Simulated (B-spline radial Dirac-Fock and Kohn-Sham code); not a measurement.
**Magnetic form factor of the 4d shell of No⁶³⁺**

System: the No⁶³⁺ ion in the configuration [Kr] 4d3.

Level of theory: relativistic Hartree-Fock (Dirac-Fock) wave functions, averaged over the configuration; a radial B-spline solver. ⟨j_K⟩ is the integral of the 4d radial density with the spherical Bessel function j_K(4πsr), s = sin θ/λ.

```tsv
s (Å⁻¹)	⟨j0⟩	⟨j2⟩	⟨j4⟩
0	1.0000	0.0000	0.0000
0.07	0.9971	0.0012	0.0000
0.09	0.9952	0.0019	0.0000
0.11	0.9928	0.0029	0.0000
0.14	0.9884	0.0046	0.0000
0.17	0.9830	0.0068	0.0000
0.22	0.9717	0.0113	0.0000
0.27	0.9576	0.0168	0.0001
0.34	0.9335	0.0263	0.0003
0.43	0.8955	0.0409	0.0006
0.53	0.8451	0.0600	0.0014
0.67	0.7627	0.0902	0.0034
0.84	0.6502	0.1289	0.0078
1.05	0.5039	0.1740	0.0170
1.31	0.3321	0.2159	0.0343
```

Radial moments of the shell: ⟨r²⟩ = 0.08044, ⟨r⁴⟩ = 0.009421, ⟨r⁶⟩ = 0.001435 in powers of bohr.

Values without a named source are computed, but for edge energies of neutral atoms, which are taken from tables.
